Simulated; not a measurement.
Basis-set extrapolation for `OC[BH][AlH2]` (PBE0-D4/def2-TZVP geometry, frozen core). Multiplicity 1, RHF reference.

```
                      def2-TZVPP   def2-QZVPP
                 HF  -382.827598  -382.841529
    MP2 correlation    -0.589903    -0.632992
CCSD(T) correlation    -0.657391      not run
```

Energies in hartree. Use E(X) = E(∞) + A·exp(−7.88·√X) for Hartree–Fock and E(X) = E(∞) + B·X^(−2.97) for correlation, with X = 3 and 4, and add CCSD(T) minus MP2 of the smaller set to the MP2 limit.

Problem. What is the CCSD(T) energy at the basis-set limit?

Solution. HF limit: -382.841529 + (-0.013931) × 0.13774 = -382.84345. MP2 limit: -0.632992 + (-0.043089) × 0.74074 = -0.66491. Higher-order term: -0.657391 − (-0.589903) = -0.06749. Total: -383.57585 hartree, 238.6 kJ/mol below CCSD(T)/def2-TZVPP.

Wall-clock times of runs on this molecule (10 atoms): PBE0-D4/def2-TZVPP single point, 3.3 s; PBE0-D4/def2-TZVP vibrational analysis, 2.5 min. They ran on 2 threads of Arm Neoverse V2. The hosts were shared, so the times are rough. The program was a development build.
